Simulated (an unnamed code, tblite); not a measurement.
Removing an electron: [Cu(SeMe)2]- (C2H6CuSe2⁻). Charge -1, multiplicity 1. Geometry: B3LYP-D4/def2-SVPD. The unnamed code, gas phase; energy differences of separate SCF runs; the oxidised species was run as a doublet alone.

```xyz
11

Cu    0.939    0.291    0.585
Se    1.939   -1.696   -0.063
C     0.433   -2.944    0.317
H     0.213   -2.969    1.392
H     0.717   -3.952   -0.014
H    -0.472   -2.633   -0.222
Se   -0.089    2.269    1.215
C    -0.815    2.825   -0.555
H     0.001    3.032   -1.260
H    -1.412    3.738   -0.421
H    -1.455    2.039   -0.974
```

The xTB rows come from tblite. HOMO above LUMO, or a gap near zero within one spin, warns that the state may not be the lowest or that an electron is smeared out.

Question: Estimate orbital energies and vertical ionisation energies at: GFN1-xTB; GFN2-xTB; PBE-D4/def2-TZVPD; r2SCAN-D4/def2-TZVPD; PBE0-D4/def2-TZVPD.

Answer: 
```tsv
level	−HOMO (eV)	vertical IE (eV)	−LUMO (eV)	HOMO–LUMO gap (eV)	remarks
GFN1-xTB	4.97	7.74	0.86	4.12	–
GFN2-xTB	4.89	7.91	1.63	3.26	–
PBE-D4/def2-TZVPD	0.41	2.79	-2.47	2.88	gap within one spin near zero (doublet)
r2SCAN-D4/def2-TZVPD	0.55	2.88	-2.94	3.49	gap within one spin near zero (doublet)
PBE0-D4/def2-TZVPD	1.55	3.13	-2.99	4.54	–
```

Relaxing the oxidised species (B3LYP-D4/def2-SVPD) changes its energy by -0.30 eV at PBE-D4/def2-TZVPD, so the adiabatic ionisation energy to this nearest minimum is 2.49 eV. At PBE0-D4/def2-TZVPD it is 2.79 eV.    Raw xTB energy differences between charge states are shifted by several eV; the methods need an empirical correction for them.

Wall times with 11 atoms in the input: PBE-D4/def2-TZVPD single point in the unnamed code (3 runs), 9 to 18 s each on 4 threads; r2SCAN-D4/def2-TZVPD single point in the unnamed code (2 runs), 18 to 41 s each on 4 threads; PBE0-D4/def2-TZVPD single point in the unnamed code (2 runs), 27 to 43 s each on 4 threads. They ran on Arm Neoverse N1. The hosts were shared with other jobs. The unnamed code was a development build.
